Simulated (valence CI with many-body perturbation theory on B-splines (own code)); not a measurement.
Fm LXXXVII: electric-dipole lines

Level of theory: configuration interaction combined with many-body perturbation theory (CI+MBPT): four valence electrons over a frozen Dirac-Fock core [Ne], a basis of 11 s, 11 p, 10 d, 8 f, 5 g, 2 h functions for each j, with the one-electron correlation potential Σ1 (screened to all orders), the two-electron term Σ2, the three-electron term Σ3, Breit, model QED; selected single and double excitations, second order for the rest, scaled by the run's own slope (own B-spline code, finite nucleus).

The last digits are not significant, and no measured levels were compared; by estimate large intervals hold to a few tenths of a per cent, small ones and those within an open d or f shell to about a per cent. Among the levels kept, up to 610 cm⁻¹ of a level comes from second order outside the variational space, and about a tenth of that is noise between levels of different J, which matters for small intervals.

Lines 201 to 250 of 524 in falling wavelength, among levels below 441.67 Ry, chosen from the strongest by gf and those to the six lowest levels. Wavelengths and rates use the calculated energies. Electric multipoles are in the length gauge with retardation, E1 and E2 with the static RPA response of the core. Weak lines are less certain than strong ones. Lines between different terms over intervals too small for the method are left out, as are lines whose strength nearly cancels. The highest levels of a list are the least certain.

Levels are named by their leading jj configuration (3d3/2^4 stands for four electrons in 3d with j = 3/2), which in mixed levels can hold well under half, so a name can repeat and another be missing. Letters in brackets count levels of one name in rising energy.

```
λ vac (nm)                           Upper                           Lower   A (s⁻¹)  S (a.u.) with core polarisation  S without
    0.6682      (3s 3p1/2 3p3/2 3d3/2) J=0          (3s 3p1/2^2 3p3/2) J=1  3.07e+11                         4.51e-05   4.56e-05
    0.6680          (3s 3p3/2^2 3d5/2) J=5          (3s^2 3p3/2 3d5/2) J=4  1.15e+13                         1.86e-02   1.89e-02
    0.6677      (3s 3p1/2 3p3/2^2) J=2 [a]          (3s^2 3p1/2 3p3/2) J=1  8.05e+12                         5.91e-03   5.98e-03
    0.6669  (3s 3p1/2 3p3/2 3d3/2) J=2 [c]          (3s^2 3p1/2 3d3/2) J=1  3.56e+12                         2.60e-03   2.63e-03
    0.6668   (3p1/2 3p3/2^2 3d3/2) J=1 [a]  (3s 3p1/2 3p3/2 3d3/2) J=1 [c]  6.64e+12                         2.91e-03   2.95e-03
    0.6667  (3s 3p1/2 3p3/2 3d3/2) J=3 [a]          (3s^2 3p1/2 3d3/2) J=2  4.66e+11                         4.77e-04   4.82e-04
    0.6661      (3s 3p3/2^2 3d5/2) J=4 [a]          (3s^2 3p3/2 3d5/2) J=4  8.02e+12                         1.05e-02   1.06e-02
    0.6650   (3p1/2 3p3/2^2 3d3/2) J=1 [a]  (3s 3p1/2 3p3/2 3d3/2) J=1 [b]  9.88e+12                         4.30e-03   4.35e-03
    0.6649      (3s 3p3/2 3d3/2^2) J=3 [a]  (3s 3p1/2 3p3/2 3d3/2) J=2 [d]  1.66e+13                         1.69e-02   1.71e-02
    0.6647          (3s 3p3/2^2 3d3/2) J=4          (3s^2 3p3/2 3d3/2) J=3  2.02e+13                         2.63e-02   2.66e-02
    0.6643       (3p1/2 3p3/2^2 3d3/2) J=0  (3s 3p1/2 3p3/2 3d3/2) J=1 [c]  3.30e+13                         4.77e-03   4.82e-03
    0.6641       (3p1/2 3p3/2^2 3d3/2) J=3  (3s 3p1/2 3p3/2 3d3/2) J=2 [c]  2.58e+12                         2.61e-03   2.64e-03
    0.6628      (3s 3p3/2^2 3d5/2) J=2 [a]          (3s^2 3p3/2 3d5/2) J=1  2.68e+12                         1.93e-03   1.95e-03
    0.6620  (3s 3p1/2 3p3/2 3d5/2) J=3 [b]          (3s^2 3p1/2 3d5/2) J=3  4.12e+12                         4.12e-03   4.17e-03
    0.6617      (3s 3p3/2^2 3d3/2) J=1 [a]      (3s 3p1/2 3p3/2^2) J=1 [b]  1.54e+13                         6.61e-03   6.68e-03
    0.6616          (3s 3p1/2 3p3/2^2) J=3          (3s^2 3p1/2 3p3/2) J=2  5.60e+12                         5.60e-03   5.66e-03
    0.6613       (3p1/2 3p3/2^2 3d3/2) J=3  (3s 3p1/2 3p3/2 3d3/2) J=3 [c]  2.92e+12                         2.92e-03   2.95e-03
    0.6608       (3p1/2 3p3/2^2 3d3/2) J=4  (3s 3p1/2 3p3/2 3d3/2) J=3 [c]  9.30e+12                         1.19e-02   1.20e-02
    0.6598   (3p1/2 3p3/2^2 3d3/2) J=2 [a]  (3s 3p1/2 3p3/2 3d3/2) J=2 [b]  1.06e+13                         7.50e-03   7.58e-03
    0.6597  (3s 3p1/2 3p3/2 3d5/2) J=4 [b]          (3s^2 3p1/2 3d5/2) J=3  2.66e+12                         3.39e-03   3.42e-03
    0.6594  (3s 3p1/2 3p3/2 3d3/2) J=2 [a]          (3s 3p1/2^2 3p3/2) J=2  4.81e+10                         3.40e-05   3.41e-05
    0.6582   (3p1/2 3p3/2^2 3d3/2) J=1 [b]          (3s^2 3d3/2^2) J=0 [a]  1.57e+13                         6.64e-03   6.72e-03
    0.6577  (3s 3p1/2 3p3/2 3d5/2) J=2 [b]          (3s^2 3p1/2 3d5/2) J=3  5.31e+12                         3.73e-03   3.77e-03
    0.6576      (3s 3p3/2^2 3d3/2) J=1 [c]          (3s^2 3p3/2 3d3/2) J=2  1.67e+13                         7.03e-03   7.10e-03
    0.6575           (3p1/2^2 3p3/2^2) J=2          (3s^2 3p1/2 3d3/2) J=2  7.34e+11                         5.15e-04   5.20e-04
    0.6571      (3s 3p3/2 3d3/2^2) J=2 [a]  (3s 3p1/2 3p3/2 3d3/2) J=2 [c]  3.05e+12                         2.13e-03   2.16e-03
    0.6570       (3p1/2 3p3/2^2 3d3/2) J=4  (3s 3p1/2 3p3/2 3d3/2) J=3 [b]  2.93e+13                         3.69e-02   3.73e-02
    0.6570   (3p1/2 3p3/2^2 3d3/2) J=1 [a]  (3s 3p1/2 3p3/2 3d3/2) J=2 [b]  7.57e+12                         3.18e-03   3.21e-03
    0.6568      (3s 3p3/2^2 3d5/2) J=2 [a]          (3s^2 3p3/2 3d5/2) J=3  8.68e+12                         6.07e-03   6.13e-03
    0.6566       (3p1/2^2 3p3/2 3d5/2) J=4          (3s 3p1/2^2 3d5/2) J=3  6.25e+12                         7.86e-03   7.94e-03
    0.6566      (3s 3p3/2^2 3d5/2) J=3 [b]          (3s^2 3p3/2 3d5/2) J=3  2.06e+12                         2.01e-03   2.03e-03
    0.6565      (3s 3p3/2^2 3d3/2) J=1 [c]          (3s^2 3p3/2 3d3/2) J=1  4.26e+12                         1.79e-03   1.81e-03
    0.6565      (3s 3p3/2^2 3d3/2) J=2 [a]      (3s 3p1/2 3p3/2^2) J=2 [b]  1.62e+13                         1.13e-02   1.14e-02
    0.6565      (3s 3p3/2^2 3d3/2) J=1 [c]          (3s^2 3p3/2 3d3/2) J=0  8.96e+12                         3.75e-03   3.80e-03
    0.6562      (3s 3p3/2 3d3/2^2) J=3 [b]  (3s 3p1/2 3p3/2 3d3/2) J=2 [d]  2.53e+13                         2.47e-02   2.50e-02
    0.6562      (3s 3p3/2^2 3d5/2) J=1 [a]          (3s^2 3p3/2 3d5/2) J=2  2.42e+13                         1.01e-02   1.02e-02
    0.6561      (3s 3p3/2 3d3/2^2) J=1 [b]              (3s^2 3d3/2^2) J=2  1.29e+13                         5.39e-03   5.44e-03
    0.6559  (3s 3p1/2 3p3/2 3d3/2) J=2 [d]          (3s^2 3p1/2 3d3/2) J=1  1.84e+13                         1.28e-02   1.30e-02
    0.6559  (3s 3p1/2 3p3/2 3d3/2) J=1 [a]          (3s 3p1/2^2 3p3/2) J=2  6.46e+11                         2.70e-04   2.73e-04
    0.6559      (3s 3p3/2^2 3d3/2) J=1 [b]      (3s 3p1/2 3p3/2^2) J=1 [b]  9.40e+12                         3.93e-03   3.97e-03
    0.6559      (3s 3p3/2 3d3/2^2) J=2 [d]              (3s^2 3d3/2^2) J=2  1.87e+13                         1.30e-02   1.31e-02
    0.6557       (3p1/2^2 3p3/2 3d5/2) J=2          (3s 3p1/2^2 3d5/2) J=2  6.09e+12                         4.24e-03   4.28e-03
    0.6557      (3s 3p3/2^2 3d5/2) J=3 [a]          (3s^2 3p3/2 3d5/2) J=2  2.06e+13                         2.01e-02   2.03e-02
    0.6556      (3s 3p3/2 3d3/2^2) J=2 [b]  (3s 3p1/2 3p3/2 3d3/2) J=1 [d]  5.90e+12                         4.11e-03   4.15e-03
    0.6551      (3s 3p3/2 3d3/2^2) J=2 [a]  (3s 3p1/2 3p3/2 3d3/2) J=1 [c]  2.95e+12                         2.05e-03   2.07e-03
    0.6549           (3p1/2^2 3p3/2^2) J=2          (3s 3p1/2^2 3p3/2) J=1  1.01e+13                         6.99e-03   7.06e-03
    0.6548      (3s 3p3/2^2 3d5/2) J=2 [b]          (3s^2 3p3/2 3d5/2) J=1  1.92e+13                         1.33e-02   1.34e-02
    0.6544      (3s 3p3/2^2 3d5/2) J=4 [b]          (3s^2 3p3/2 3d5/2) J=3  2.14e+13                         2.67e-02   2.70e-02
    0.6541   (3p1/2 3p3/2^2 3d3/2) J=1 [b]  (3s 3p1/2 3p3/2 3d3/2) J=2 [d]  1.31e+13                         5.43e-03   5.49e-03
    0.6540      (3s 3p3/2 3d3/2^2) J=3 [a]  (3s 3p1/2 3p3/2 3d3/2) J=2 [c]  1.89e+12                         1.83e-03   1.85e-03
```

Timing: the calculation behind this took 1.8 min of wall time on one thread of Arm Neoverse V2. The host was shared with other jobs.
